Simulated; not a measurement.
Reactions of `BC=C=C=S`.

Gas-phase electronic energies from the program, PBE0-D4/def2-TZVP geometries. CCSD(T)/CBS is the MP2 limit (def2-TZVPP, def2-QZVPP) plus CCSD(T) − MP2 in def2-TZVPP, frozen cores. Functionals use def2-TZVPP. For Ge outer-core shells are correlated without core-valence functions, which leaves a few kJ/mol of doubt a bond. Scalar relativity is left out up to krypton. One conformer a species, not always the lowest.

```tsv
reaction	CCSD(T)/CBS(def2) (kJ/mol)
`BC=C=C=S` + `CCO` → `BOCC` + `C=C=C=S`	-131
`BC=C=C=S` + `[AlH2][O][SiH3]` → `[BH2][AlH][O][SiH3]` + `C=C=C=S`	?
`BC=C=C=S` + `C=C([SiH3])S` → `BSC(=C)[SiH3]` + `C=C=C=S`	-87
`BC=C=C=S` + `Cl[SiH]1N[SiH2]1` → `BN1[SiH2][SiH]1Cl` + `C=C=C=S`	-95
`BC=C=C=S` + `O=[C](O)[GeH3]` → `BO[C](=O)[GeH3]` + `C=C=C=S`	-87
```

(1) Fill in the missing values. (Best estimate.)

Largest T1 diagnostic: 0.019, for `C=C=C=S`.

Results:

(1) The calculation gave: `BC=C=C=S` + `[AlH2][O][SiH3]` → `[BH2][AlH][O][SiH3]` + `C=C=C=S`: +52.4 kJ/mol.

Wall times of runs on species here: PBE0-D4/def2-TZVP vibrational analysis (11 runs), 22 s to 2.9 min each. They ran on 2 to 4 threads of various Arm Neoverse and Intel Xeon processors (where recorded). Some shared hosts; development build.
